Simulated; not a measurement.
One change: `Cl[SiH2]B1CN1` becomes `OB1CN1`.

PBE0-D4/def2-TZVP geometries, multiplicity 1. Each molecule was computed in one conformer, which needn't be the lowest.

| property | `Cl[SiH2]B1CN1` |
| --- | --- |
| LUMO energy (ωB97M-V/def2-TZVPP) / eV | 0.86 |
| HOMO energy (ωB97M-V/def2-TZVPP) / eV | -10.07 |
| HOMO energy (B3LYP/def2-TZVPP) / eV | -7.69 |
| size of the dipole moment (ωB97M-V/def2-TZVPP) / D | 2.69 |
| HOMO energy (PBE/def2-TZVPP) / eV | -6.67 |
| HOMO–LUMO gap (PBE/def2-TZVPP) / eV | 4.70 |

(1) What does the change do to each property? (Estimate.)

Answers

(1) Computed: 
```json
{"property": "LUMO energy (ωB97M-V/def2-TZVPP) / eV", "`OB1CN1`": "2.01", "shift": "1.15"}
{"property": "HOMO energy (ωB97M-V/def2-TZVPP) / eV", "`OB1CN1`": "-9.51", "shift": "0.56"}
{"property": "HOMO energy (B3LYP/def2-TZVPP) / eV", "`OB1CN1`": "-6.96", "shift": "0.73"}
{"property": "size of the dipole moment (ωB97M-V/def2-TZVPP) / D", "`OB1CN1`": "1.17", "shift": "-1.52"}
{"property": "HOMO energy (PBE/def2-TZVPP) / eV", "`OB1CN1`": "-5.82", "shift": "0.85"}
{"property": "HOMO–LUMO gap (PBE/def2-TZVPP) / eV", "`OB1CN1`": "5.69", "shift": "0.99"}
```

With PBE0 the HOMO rises by 0.72 eV and the LUMO rises by 1.78 eV, so the gap widens by about 1.06 eV. PBE moves the HOMO by 0.85 eV and ωB97M-V by 0.56 eV. The zero-point energy changes by -11.4 kJ/mol with -6 modes. Dipoles are sizes alone; their direction can turn.

B3LYP here is the variant with VWN-RPA as its local correlation; programs differ in this.

Positive LUMOs are unbound, so they and the gaps depend on the basis.

Wall-clock times of runs on species here (8 to 10 atoms): PBE0-D4/def2-TZVPP single point (2 runs), 2.1 to 3.1 s each; B97M-V/def2-TZVPP single point (2 runs), 7.5 to 11 s each; wB97M-V/def2-TZVPP single point (2 runs), 8.5 to 12 s each; PBE0-D4/def2-TZVP relaxation (2 runs), 24 to 64 s each; PBE0-D4/def2-TZVP vibrational analysis (2 runs), 75 s to 2.3 min each. They ran on 2 to 4 threads of Arm Neoverse V1 (where recorded). Some hosts were shared, and the program was a development build.
